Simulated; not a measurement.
Reactions of `COB(N)O`.

Computed with an electronic-structure code on PBE0-D4/def2-TZVP structures; ΔE is electronic, products minus reactants. CCSD(T)/CBS is the MP2 limit (def2-TZVPP, def2-QZVPP) plus CCSD(T) − MP2 in def2-TZVPP, frozen cores. This one scheme is used for every species. DFT in def2-TZVPP. For Br outer-core shells are correlated without core-valence functions, which leaves a few kJ/mol of doubt a bond. Scalar relativity is left out up to krypton. Each species was taken in one conformer, which may not be the lowest.

```json
{"reaction": "`COB(N)O` → `NCB(O)O`", "HF/CBS(def2) (kcal/mol)": "20.4", "MP2/CBS(def2) (kcal/mol)": "15.2", "ωB97X-V (kcal/mol)": "15.6", "CCSD(T)/CBS(def2) (kcal/mol)": "15.3"}
{"reaction": "`COB(N)O` + `FC(F)[SiH3]` → `COBO` + `NC(F)(F)[SiH3]`", "HF/CBS(def2) (kcal/mol)": "29.7", "MP2/CBS(def2) (kcal/mol)": "28.5", "ωB97X-V (kcal/mol)": "26.8", "CCSD(T)/CBS(def2) (kcal/mol)": "27.9"}
{"reaction": "`COB(N)O` + HBr → `COB(O)Br` + NH₃", "HF/CBS(def2) (kcal/mol)": "6.0", "MP2/CBS(def2) (kcal/mol)": "1.3", "ωB97X-V (kcal/mol)": "3.6", "CCSD(T)/CBS(def2) (kcal/mol)": "2.7"}
{"reaction": "`COB(N)O` + `[F][AlH][F]` → `NBO` + `C[O][Al]([F])[F]`", "HF/CBS(def2) (kcal/mol)": "-2.9", "MP2/CBS(def2) (kcal/mol)": "-3.8", "ωB97X-V (kcal/mol)": "-2.1", "CCSD(T)/CBS(def2) (kcal/mol)": "-2.9"}
{"reaction": "`COB(N)O` + `FB([SiH3])Br` → `COB(N)Br` + `OB(F)[SiH3]`", "HF/CBS(def2) (kcal/mol)": "-6.0", "MP2/CBS(def2) (kcal/mol)": "-7.3", "ωB97X-V (kcal/mol)": "-7.3", "CCSD(T)/CBS(def2) (kcal/mol)": "-6.7"}
{"reaction": "`COB(N)O` + CH₃OH → `COB(O)OC` + NH₃", "HF/CBS(def2) (kcal/mol)": "-9.0", "MP2/CBS(def2) (kcal/mol)": "-8.3", "ωB97X-V (kcal/mol)": "-8.3", "CCSD(T)/CBS(def2) (kcal/mol)": "-8.6"}
{"reaction": "`COB(N)O` + `C1CNC1` → `CN1CCC1` + `NB(O)O`", "HF/CBS(def2) (kcal/mol)": "-7.7", "MP2/CBS(def2) (kcal/mol)": "-11.4", "ωB97X-V (kcal/mol)": "-9.0", "CCSD(T)/CBS(def2) (kcal/mol)": "-9.9"}
{"reaction": "`COB(N)O` + `FCN[SiH3]` → `NB(O)NCF` + `CO[SiH3]`", "HF/CBS(def2) (kcal/mol)": "-1.4", "MP2/CBS(def2) (kcal/mol)": "-1.6", "ωB97X-V (kcal/mol)": "-1.2", "CCSD(T)/CBS(def2) (kcal/mol)": "-1.3"}
{"reaction": "`COB(N)O` + `CCCCS` → `COB(O)S` + `CCCCN`", "HF/CBS(def2) (kcal/mol)": "16.5", "MP2/CBS(def2) (kcal/mol)": "14.4", "ωB97X-V (kcal/mol)": "13.2", "CCSD(T)/CBS(def2) (kcal/mol)": "14.1"}
{"reaction": "`COB(N)O` → `NB(O)CO`", "HF/CBS(def2) (kcal/mol)": "33.2", "MP2/CBS(def2) (kcal/mol)": "29.3", "ωB97X-V (kcal/mol)": "28.9", "CCSD(T)/CBS(def2) (kcal/mol)": "29.0"}
```

Largest T1 diagnostic: 0.014, for `OB(F)[SiH3]`.

Wall times of runs on species here (2 to 16 atoms): PBE0-D4/def2-TZVPP single point (26 runs), 0.46 to 4.9 s each on 2 to 4 threads; wB97X-V/def2-TZVPP single point (26 runs), 1.1 to 12 s each on 2 to 4 threads; CCSD(T)/def2-QZVPP single point (7 runs), 6.5 to 87 s each on 2 threads, plus one NVIDIA H100 GPU for 4 of the runs; PBE0-D4/def2-TZVP relaxation (26 runs), 2.4 to 95 s each on 2 to 4 threads, plus one NVIDIA H100 GPU for 2 of the runs; CCSD(T)/def2-TZVPP single point (26 runs), 0.89 s to 18 min each on 2 to 4 threads, plus one NVIDIA H100 GPU for 3 of the runs; PBE0-D4/def2-TZVP vibrational analysis (21 runs), 3.5 s to 4.7 min each on 2 to 4 threads. They ran on various AMD EPYC, Arm Neoverse and Intel Xeon processors (where recorded). Some hosts and some GPUs were shared with other jobs. The program was a development build.
